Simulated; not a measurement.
**Ligand exchange: BH(CH3)Cl + CHBr2I → BH(CH3)I + CHBr2Cl**

Species: BH(CH3)Cl, singlet; CHBr2I `BrC(Br)I`, singlet; BH(CH3)I, singlet; CHBr2Cl (chlorodibromomethane) `ClC(Br)Br`, singlet. The partners trade Cl for I: B–Cl and C–I bonds give way to B–I and C–Cl.

Shapes, held fixed at every level: PBE0-D4/def2-TZVP. Programs: an electronic-structure code. The zero-point and thermal change to 298 K, harmonic and unscaled (PBE0-D4/def2-TZVP), is -0.2 kJ/mol.

| level | kind | ΔH(298 K) (kJ/mol) | less CCSD(T)/def2-TZVPP | core time (sum over the molecules) |
| --- | --- | --- | --- | --- |
| HF/def2-SVP | Hartree–Fock | +40.3 | +1.5 | – |
| SPW92/def2-TZVPP | LDA | +32.0 | -6.8 | 11 s |
| PBE0-D4/def2-TZVPP | global hybrid | +34.8 | -4.0 | 27 s |
| r2SCAN0-D4/def2-TZVPP | global hybrid | +34.7 | -4.1 | 48 s |
| wB97M-V/def2-TZVPP | range-separated hybrid | +38.5 | -0.3 | 1.7 min |
| MP2/def2-SVP | perturbation theory | +44.8 | +6.0 | – |
| CCSD(T)/def2-TZVPP | coupled cluster or CI | +38.8 | 0.0 | 5.5 min |

The highest level, CCSD(T)/def2-TZVPP, gives ΔH(298 K) = +38.8 kJ/mol; the levels span +32.0 to +44.8. The column of differences is taken from that level and isn't an error. No measured value is set beside it here. For atoms past krypton def2 sets carry core potentials with scalar relativity. Relativity is left out for Br. Outer-core shells of Br, I are correlated, in sets that cover them unevenly. Core time is wall time times threads, on shared x86 and Arm servers, and rough.

Time and hardware: 28 timed runs behind this (inputs of 5 to 7 atoms) took 0.75 to 52 s of wall time each (median 4 s), on 2 to 4 threads of Arm Neoverse V1 or Arm Neoverse V2 (where recorded). Of these: CCSD(T)/def2-SVP single point (4 runs), 1.1 to 3.6 s each; PBE0-D4/def2-TZVP vibrational analysis (4 runs), 47 to 52 s each. The times give a sense of scale, and aren't a controlled comparison. Some hosts were shared with other jobs. The program was a development build.
